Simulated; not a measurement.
Task: All-electron atom: Np IV in [Rn] 5f3 7s1 (not the ground configuration). Method: Dirac Kohn-Sham, PBEsol, spin-unpolarised, spherical densities, point nucleus; open shells fill j = l - 1/2 first; computed with a radial shooting solver on a logarithmic mesh with Libxc functionals. Some entries of the table are withheld. Estimate them.

orbital  occ.  eigenvalue (eV)  <r^2> (bohr^2)  <r> (bohr)
1s1/2       2        -118930.6       0.0002535     0.01342
2s1/2       2        -22327.15        0.003730     0.05556
2p1/2       2        -21532.84        0.002566     0.04494
2p3/2       4        -17492.83        0.003730     0.05531
3s1/2       2              (1)         0.02414      0.1448
3p1/2       2        -5318.977         0.02168      0.1359
3p3/2       4        -4385.448         0.02779      0.1546
3d3/2       4        -3820.029         0.02082      0.1332
3d5/2       6        -3631.850         0.02244      0.1387
4s1/2       2        -1479.083          0.1117      0.3144
4p1/2       2        -1316.710          0.1114      0.3126
4p3/2       4        -1071.865          0.1387      0.3494
4d3/2       4        -814.6358          0.1377      0.3457
4d5/2       6        -769.7834          0.1464      0.3567
4f5/2       6        -431.4872             (2)      0.3448
4f7/2       8        -419.6861             (3)      0.3502
5s1/2       2        -354.2461          0.4767      0.6529
5p1/2       2        -290.6980          0.5169      0.6784
5p3/2       4        -231.7377          0.6437      0.7573
5d3/2       4        -138.8717          0.8090         (4)
5d5/2       6        -130.0677          0.8625         (5)
6s1/2       2         -77.7019           2.234       1.416
6p1/2       2         -58.6493           2.734       1.563
6p3/2       4         -48.1402           3.497       1.768
5f5/2       3         -32.8842             (6)         (7)
5f7/2       0         -31.7985             (8)         (9)
7s1/2       1         -24.0225           10.87       3.132

Result: 
(1) 3s1/2 eigenvalue (eV): -5678.873
(2) 4f5/2 <r^2> (bohr^2): 0.1392
(3) 4f7/2 <r^2> (bohr^2): 0.1434
(4) 5d3/2 <r> (bohr): 0.8442
(5) 5d5/2 <r> (bohr): 0.8717
(6) 5f5/2 <r^2> (bohr^2): 1.954
(7) 5f5/2 <r> (bohr): 1.278
(8) 5f7/2 <r^2> (bohr^2): 2.042
(9) 5f7/2 <r> (bohr): 1.306

The run behind this took 0.31 s of wall time on one thread of Intel Xeon Platinum 8259CL. The host was shared with other jobs, which can slow a run.
